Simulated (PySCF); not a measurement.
C2H4BCl2I.
Bonds: Cl1–B2, B2–Cl3, B2–C4, C4–C5, C5–I6. Hydrogens: H7, H8 on C4; H9, H10 on C5.

Computed by this run: PBE0-D3(BJ)/def2-SVP geometry optimisation, gas phase, def2 core potentials past Kr (PySCF 2.14.0); density fitting, grid level 1; the optimiser is geomeTRIC in internal coordinates, started from a GFN2-xTB structure with every atom displaced at random (about 0.01 Å).

Step 0: E = -35943.3116 eV
```
atom  x, y, z in Å  |  force x, y, z in eV/Å
Cl1     1.5390    0.7503    1.6953   -0.012   0.383   0.943
B2      1.4295    0.0281    0.1458   -0.678  -0.348  -0.341
Cl3     2.8661   -0.1996   -0.7518    1.072  -0.152  -0.663
C4      0.0839   -0.4967   -0.4495   -1.482   0.551   0.371
C5     -1.2058    0.0573    0.1969    1.496   0.273   0.560
I6     -1.4402    2.1799   -0.1900   -0.069  -0.128   0.005
H7      0.0292   -1.5897   -0.3283    0.253  -0.253   0.031
H8      0.0254   -0.3196   -1.5306    0.236  -0.041  -0.185
H9     -2.1030   -0.4043   -0.1594   -0.779  -0.399  -0.468
H10    -1.1706   -0.0375    1.2983   -0.036   0.114  -0.254
```

Step 1: E = -35943.4079 eV
```
atom  x, y, z in Å  |  force x, y, z in eV/Å
Cl1     1.5747    0.5891    1.7982   -0.016  -0.104  -0.276
B2      1.4289    0.0045    0.1418    0.231   0.082   0.076
Cl3     2.8940   -0.0909   -0.8389   -0.333  -0.004   0.214
C4      0.0497   -0.4886   -0.4264    0.097   0.064  -0.093
C5     -1.2004    0.0803    0.2050   -0.285  -0.126  -0.049
I6     -1.4749    2.1687   -0.2921    0.020  -0.001   0.018
H7      0.0501   -1.5913   -0.2896    0.010   0.030   0.048
H8      0.0338   -0.3409   -1.5183    0.025  -0.045  -0.006
H9     -2.1200   -0.4134   -0.1550    0.211   0.110   0.072
H10    -1.1824    0.0507    1.3020    0.041  -0.006  -0.005
```

Problem. Estimate the geometry and energy of step 2. (The exact step hangs on the optimiser's Hessian estimate; all steps are aligned on step 1, rigid shifts and turns removed.)

Solution. E = -35943.4155 eV, largest force 0.130 eV/Å
```
atom  x, y, z in Å  |  force x, y, z in eV/Å
Cl1     1.5618    0.5960    1.7863   -0.004  -0.017  -0.062
B2      1.4224    0.0117    0.1387    0.119   0.005   0.053
Cl3     2.8824   -0.1041   -0.8263   -0.085  -0.001   0.046
C4      0.0508   -0.4845   -0.4336   -0.017   0.052  -0.070
C5     -1.2002    0.0793    0.2024   -0.054  -0.030  -0.002
I6     -1.4733    2.1713   -0.2764    0.005   0.007   0.003
H7      0.0549   -1.5849   -0.2844    0.017  -0.005   0.033
H8      0.0398   -0.3485   -1.5270   -0.011  -0.024   0.006
H9     -2.1152   -0.4120   -0.1518    0.016   0.020  -0.005
H10    -1.1699    0.0439    1.2988    0.014  -0.008  -0.002
```

The energy changes by -0.0076 eV. The first-order estimate −F·Δx gives -0.0128 eV and the mean of the old and new forces, exact on a quadratic surface, -0.0078 eV. The step makes an angle of 65° with the force vector and moves no atom by more than 0.022 Å.

What follows is the cost of the whole optimisation. On an Intel Xeon 6975P-C with one thread, shared host, this took 60 s and 0.54 GiB of memory at its peak.
